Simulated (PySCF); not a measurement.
**Bonding in `[O]=[V]([O-])([OH])[OH]`**

Species: H2O4V (charge -1 and singlet state).
SMILES with atom numbers: `[O:1]=[V:2]([O-:3])([OH:4])[OH:5]` (hydrogens: H6 on O4; H7 on O5)

Geometry (PBE0-D3(BJ)/def2-TZVP, Å), atoms numbered from 1 in this order:
```
atom  x, y, z in Å
O1    -0.7615   -1.0610    1.2897
V2    -0.3246   -0.1648    0.0252
O3    -1.4891   -0.0521   -1.0820
O4     0.0932    1.5421    0.5948
O5     1.1781   -0.9309   -0.7306
H6    -0.2328    2.1716   -0.0518
H7     1.5699   -1.5339   -0.0954
```

Bond orders from the PBE0/pcSseg-2 density (PySCF). Isolated species at its PBE0-D3(BJ)/def2-TZVP geometry, gas phase. The pcSseg-2 basis has no diffuse functions, a weakness for an anion.

Q: How far do the computed orders between heavy atoms stray from the drawn ones?

A: The largest departure is 0.841, at V2–O3 (drawn single, 1.841). Drawn single, order above 1.12: V2–O3 (1.841). Drawn single, order below 0.88: V2–O4 (0.748) and V2–O5 (0.747). The SMILES, with its formal charges, is one Lewis structure only.

Q: Set the Mayer orders of the bonds beside their lengths.

A: 
```tsv
bond	drawn as	length (Å)	Mayer order
O1–V2	double	1.610	1.842
V2–O3	single	1.611	1.841
V2–O4	single	1.847	0.748
V2–O5	single	1.848	0.747
O4–H6	single	0.959	1.034
O5–H7	single	0.960	1.034
```

By pair of heavy elements: O–V: lowest V2–O5 and V2–O4 (0.747, 1.848 Å), highest O1–V2 and V2–O3 (1.842, 1.610 Å). Bonds named together lie within 0.004.

Q: Sum the orders of all bonds at each heavy atom with more than one neighbour and set the sums beside the valence in the SMILES.

A: V2 5.178 (drawn 5), O4 1.782 (drawn 2), O5 1.781 (drawn 2). Orders between atoms that aren't bonded are not in these sums.

The Mayer order sums products of elements of PS (density times overlap matrix) between the two atoms' basis functions, so it depends on the basis set.

These values come from a run that also computed NMR shieldings. Hardware: an Arm Neoverse N1 with one thread (shared host). Cost: 53 s, 0.97 GiB resident at most.
